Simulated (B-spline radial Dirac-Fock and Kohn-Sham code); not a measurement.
## Ac³⁺: N4-O23O23 lines in intermediate coupling

System: actinium as Ac³⁺ in the configuration [Xe] 4f14 5d10 6s2 6p6.

Model: multi-electron Dirac-Fock with separately optimised hole states, Breit and Lamb-shift corrections added in first order. Program: an atomic code on a B-spline grid. The two-hole levels come from diagonalising the Coulomb interaction among the jj configurations; intensities are independent-particle Coulomb rates. Kinetic energies are from the vacuum level. The model has no electron correlation.

| kinetic energy (eV) | J | leading jj holes (weight) | leading LS term (weight) |
| --- | --- | --- | --- |
| 189.7 | 0 | O2O2 (1.00) | ³P0 (0.61) |
| 233.9 | 2 | O2O3 (1.00) | ¹D2 (0.70) |
| 236.6 | 1 | O2O3 (1.00) | ³P1 (1.00) |
| 273.7 | 0 | O3O3 (1.00) | ¹S0 (0.61) |
| 278.7 | 2 | O3O3 (1.00) | ³P2 (0.70) |

The intensity is shared as follows: 233.9 eV 66.6 %, 278.7 eV 20.6 %, 189.7 eV 11.4 %, 236.6 eV 0.9 %, 273.7 eV 0.4 %.

The strongest line, by its leading LS label ¹D2, lies at 233.9 eV. The mean weight of the leading component is 1.00 in jj and 0.73 in LS coupling, so jj labels describe these levels better.

Values without a named source are computed, but for edge energies of neutral atoms, which are taken from tables.
